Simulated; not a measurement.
Consider the formal exchange of groups at a B–N bond: `CNB(C)N` + CH₄ → `CNB(C)C` + NH₃.

Calculated with an electronic-structure code (gas phase, PBE0-D4/def2-TZVP geometries, no zero-point term in ΔE). CBS: MP2 limit from def2 TZ/QZ plus the TZ coupled-cluster correction, frozen cores. This one scheme is used for every species. DFT in def2-TZVPP. One conformer a species, not always the lowest.

```csv
level,ΔE (kJ/mol)
ωB97X-V,89.9
CCSD/def2-TZVPP,88.0
SCS-MP2/def2-QZVPP,89.6
CCSD/CBS(def2),88.0
```

Question: What does CCSD(T)/CBS give? (An estimate is asked.)

Answer: the program gave: +86.6 kJ/mol. The listed levels differ from it by 3.3, 1.4, 3.0, 1.4 kJ/mol.

Largest T1 diagnostic among the species: 0.011.

In def2-TZVPP, CCSD(T) changes the Hartree–Fock value by −12.3 kJ/mol (the triples alone add −1.4 kJ/mol) and MP2 changes it by −10.2 kJ/mol.

CCSD(T)/CBS has its own doubt, a few kJ/mol and more with outer-core shells, so smaller differences from it don't rank the levels.

Wall times of runs on species here: CCSD(T)/def2-TZVPP single point (4 runs), 0.55 s to 15 min each. They ran on 2 to 4 threads of various AMD EPYC and Arm Neoverse processors (where recorded). Some shared hosts; development build.
